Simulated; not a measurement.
Molecule: dimethoxysilane, C₂H₈O₂Si, net charge 0, singlet state. SMILES: CO[SiH2]OC
Geometry from a B3LYP-D3(BJ)/def2-TZVP optimisation:
```xyz
13

Si    -0.0419     0.7340     0.5386
O     -1.1044    -0.5123     0.6294
C     -2.0192    -0.8560    -0.4009
O      1.1035     0.5285    -0.6175
C      2.0958    -0.4868    -0.5843
H      0.5768     0.7883     1.8792
H     -0.7347     1.9805     0.1524
H     -1.5022    -1.3183    -1.2460
H     -2.7365    -1.5685     0.0058
H     -2.5633     0.0227    -0.7618
H      1.6610    -1.4669    -0.7976
H      2.8407    -0.2584    -1.3462
H      2.5921    -0.5288     0.3904
```
Charge 0, spin multiplicity 1.

Property: atomisation energy (electronic, to ground-state atoms); the coupled-cluster value holds the core correlation from cc-pwCVTZ, in kJ/mol. Valence correlation only, unless marked. Open shells are spin-unrestricted. No spin-orbit coupling. No relativistic terms. CBS(X,Y): correlation extrapolated as X^-3; Hartree-Fock from the larger set. The bracket is a focal-point correction in the basis named.

Level to compare with: RI-MP2/CBS(cc-pV(T+d)Z,cc-pV(Q+d)Z)+[CCSD(T)-MP2]/cc-pV(T+d)Z plus the core term, 4917.1 kJ/mol. It is a level with limits of its own, and the differences hold the functionals' basis error too.

**Question.** Rank these functionals by how close they come to RI-MP2/CBS(cc-pV(T+d)Z,cc-pV(Q+d)Z)+[CCSD(T)-MP2]/cc-pV(T+d)Z, closest first: r2SCANh/def2-TZVPD; BHLYP/def2-TZVPD; PBE/def2-TZVPD.

**Answer.** PBE/def2-TZVPD (GGA, 4913.4 kJ/mol, difference -3.7), r2SCANh/def2-TZVPD (hybrid meta-GGA, 4850.1 kJ/mol, difference -67.0), BHLYP/def2-TZVPD (global hybrid, 4727.2 kJ/mol, difference -189.9)
